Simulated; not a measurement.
Species: the uranium ion U56+. Configuration: [Kr]. All-electron calculation, scalar-relativistic Kohn-Sham, r2SCAN, spin-unpolarised, spherical densities, finite nucleus; meta-GGA in the generalised Kohn-Sham scheme; Fermi nuclear charge, rms radius 5.8571 fm. Program: a radial shooting solver on a logarithmic mesh with Libxc functionals.

Normalised radial functions P(r) = r R(r), r in bohr:

r	2p	3s	4p
0.001417	0.0689	0.7075	0.0222
0.001787	0.0998	0.8045	0.0321
0.002272	0.1459	0.9066	0.0469
0.002888	0.2129	1.0033	0.0683
0.003642	0.3054	1.0812	0.0978
0.00463	0.4409	1.1301	0.1409
0.005886	0.6310	1.1254	0.2008
0.007423	0.8822	1.0447	0.2792
0.009437	1.2279	0.8541	0.3852
0.0119	1.6562	0.5431	0.5127
0.01513	2.1956	0.0815	0.6651
0.01923	2.8067	-0.4966	0.8205
0.02426	3.4038	-1.0887	0.9385
0.03083	3.9188	-1.5853	0.9690
0.0392	4.1822	-1.7523	0.8296
0.04943	4.0659	-1.4034	0.4708
0.06284	3.5071	-0.4371	-0.1317
0.07989	2.5997	0.9576	-0.8314
0.1007	1.6272	2.2506	-1.3078
0.1281	0.7944	2.9533	-1.2192
0.1628	0.2881	2.7174	-0.3561
0.2053	0.0758	1.8440	0.9273
0.261	0.0120	0.8757	1.9753
0.3318	0.0011	0.2779	2.0881
0.4185	0.0001	0.0572	1.4044
0.532	0.0000	0.0061	0.5804
0.6763	0.0000	0.0003	0.1378
0.8529	0.0000	0.0000	0.0182

2p: eigenvalue -21204 eV, 0 radial nodes, <r> = 0.0533 bohr, 90 % of the charge inside 0.0872 bohr. 3s: eigenvalue -8509.2 eV, 2 radial nodes at r = 0.0157, 0.0681 bohr, <r> = 0.146 bohr, 90 % of the charge inside 0.214 bohr. 4p: eigenvalue -3656.7 eV, 2 radial nodes at r = 0.0600, 0.174 bohr, <r> = 0.305 bohr, 90 % of the charge inside 0.434 bohr.

Cost: the calculation behind this took 0.11 s on one thread (processor not recorded).
